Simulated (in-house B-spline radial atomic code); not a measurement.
Ionisation energies along the 86-electron series, configuration [Xe] 4f14 5d10 5f6 6s2, as differences of self-consistent energies. Dirac energy differences include first-order Breit, QED and recoil terms. NIST's values go from ground level to ground level; the uncertainty of those that are theory runs from under 0.1 % in few-electron ions to several per cent in heavy many-electron ones. Computed with a radial B-spline atomic code at the basis-set limit: Dirac-Hartree-Fock, average of the configuration, finite nuclei.

For ions that NIST doesn't list, the configuration is carried over from the isoelectronic series.

```tsv
ion	configuration after	ionisation energy (eV)	IE/(q+1)² (eV)	Breit and QED recoil part (eV)	tabulated value (eV)	tabulated kind	computed minus tabulated (eV)
Md15+	[Xe] 4f14 5d10 5f5 6s2	283.8	1.1087	0.13148	307	tabulated theory	-23.2
No16+	[Xe] 4f14 5d10 5f5 6s2	314.9	1.0895	0.13359	341	tabulated theory	-26.1
Lr17+	[Xe] 4f14 5d10 5f5 6s2	347.1	1.0714	0.13469	374	tabulated theory	-26.9
Rf18+	[Xe] 4f14 5d10 5f5 6s2	?	?	?	-	-	-
Db19+	[Xe] 4f14 5d10 5f5 6s2	?	?	?	-	-	-
Sg20+	[Xe] 4f14 5d10 5f5 6s2	?	?	?	-	-	-
Bh21+	[Xe] 4f14 5d10 5f5 6s2	488.3	1.0089	0.12908	-	-	-
Hs22+	[Xe] 4f14 5d10 5f5 6s2	526.6	0.99541	0.12511	-	-	-
Mt23+	[Xe] 4f14 5d10 5f5 6s2	566.0	0.98264	0.12004	-	-	-
Ds24+	[Xe] 4f14 5d10 5f5 6s2	606.6	0.97054	0.11389	-	-	-
```

(1) Fill in the row of Rf18+.

(2) Fill in the row of Db19+.

(3) Fill in the row of Sg20+.

Where a p, d or f electron is removed, the computed value is a mean over both j, so it misses the tabulated one by a part of the spin-orbit splitting; averaging over terms and missing correlation add to the gap, relatively most at low charge.

## Answers

(1) ionisation energy (eV): 380.6; IE/(q+1)² (eV): 1.0544; Breit and QED recoil part (eV): 0.1348.

(2) ionisation energy (eV): 415.3; IE/(q+1)² (eV): 1.0383; Breit and QED recoil part (eV): 0.13392.

(3) ionisation energy (eV): 451.2; IE/(q+1)² (eV): 1.0232; Breit and QED recoil part (eV): 0.13201.

Timing: 20 timed runs behind this needed 1.1 to 2.3 s of wall time each (median 1.4 s), on one thread (processor not recorded).
